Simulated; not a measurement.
`C[CH2][Al]([CH3])[OH]` + `[NH2][Al]([OH])[F]` → `C[NH][Al]([OH])[F]` + `[CH3][Al]([CH3])[OH]`  (substitution at a C–C bond)

Computed with an electronic-structure code on PBE0-D4/def2-TZVP structures; ΔE is electronic, products minus reactants. CCSD(T)/CBS adds triple-zeta CCSD(T) − MP2 to the extrapolated MP2 energy (def2 sets, frozen cores). Functionals use def2-TZVPP. B3LYP here is the variant with VWN-RPA as its local correlation; programs differ in this. Each species was taken in one conformer, which may not be the lowest.

`C[CH2][Al]([CH3])[OH]`:

Cartesian coordinates in Å:
```
C 1.003 -1.120 1.244
C 0.535 -1.197 -0.210
Al -0.470 0.361 -0.853
C -0.901 1.905 0.251
O -1.022 0.413 -2.465
H 1.663 -0.265 1.412
H 0.162 -1.006 1.935
H 1.552 -2.015 1.552
H -0.088 -2.090 -0.357
H 1.395 -1.351 -0.875
H -1.516 1.619 1.111
H -1.446 2.667 -0.311
H 0.002 2.369 0.660
H -0.868 -0.289 -3.095
```

`[NH2][Al]([OH])[F]`:

Z-matrix (Å, degrees):
```
N
Al 1 1.755
H 1 1.006 2 123.7
H 1 1.006 2 125.7 3 -180.0
O 2 1.685 1 124.9 3 180.0
F 2 1.644 1 118.1 3 -0.0
H 5 0.954 2 124.9 1 -0.1
```

`C[NH][Al]([OH])[F]`:

Z-matrix (Å, degrees):
```
C
N 1 1.449
H 1 1.096 2 112.2
H 1 1.092 2 109.9 3 119.2
H 1 1.096 2 112.2 3 -121.6
Al 2 1.752 1 127.6 3 -119.3
H 2 1.008 1 112.6 3 60.7
F 6 1.650 2 119.5 1 -180.0
O 6 1.687 2 119.4 1 0.0
H 9 0.955 6 124.0 2 -180.0
```

`[CH3][Al]([CH3])[OH]`:

Cartesian coordinates in Å:
```
C -0.139 0.077 -1.844
Al -0.387 -0.136 0.073
C 0.986 0.265 1.405
O -1.908 -0.729 0.564
H 0.765 -0.434 -2.191
H -0.017 1.133 -2.110
H -0.988 -0.313 -2.410
H 1.584 -0.628 1.620
H 0.565 0.600 2.357
H 1.681 1.033 1.055
H -2.141 -0.868 1.480
```

```tsv
level	ΔE (kJ/mol)	difference from CCSD(T)/CBS
PBE-D4	18.7	-4.5
PBE	17.7	-5.5
r2SCAN	19.5	-3.7
B3LYP	16.4	-6.8
HF/def2-TZVPP	17.1	-6.1
CCSD/def2-TZVPP	20.8	-2.4
MP2/def2-QZVPP	24.5	1.3
SCS-MP2/def2-QZVPP	22.2	-1.0
HF/CBS(def2)	17.5	-5.7
CCSD/CBS(def2)	23.0	-0.2
CCSD(T)/CBS	23.2	0
```

Largest T1 diagnostic among the species: 0.012.

In def2-TZVPP, CCSD(T) changes the Hartree–Fock value by +3.9 kJ/mol (the triples alone add +0.2 kJ/mol) and MP2 changes it by +6.0 kJ/mol.

CCSD(T)/CBS has its own doubt, a few kJ/mol and more with outer-core shells, so smaller differences from it don't rank the levels.

Wall times of runs on species here (7 to 14 atoms): PBE-D4/def2-TZVPP single point (4 runs), 1.4 to 5.5 s each; PBE0-D4/def2-TZVPP single point (4 runs), 1.6 to 6.5 s each; MP2/def2-QZVPP single point (4 runs), 9 to 44 s each; PBE0-D4/def2-TZVP relaxation (4 runs), 15 s to 1.9 min each; CCSD(T)/def2-TZVPP single point (4 runs), 25 s to 3.5 min each; PBE0-D4/def2-TZVP vibrational analysis (3 runs), 2.3 to 4.7 min each. They ran on 2 to 4 threads of Intel Xeon Platinum 8259CL (where recorded). Some hosts were shared with other jobs. The program was a development build.
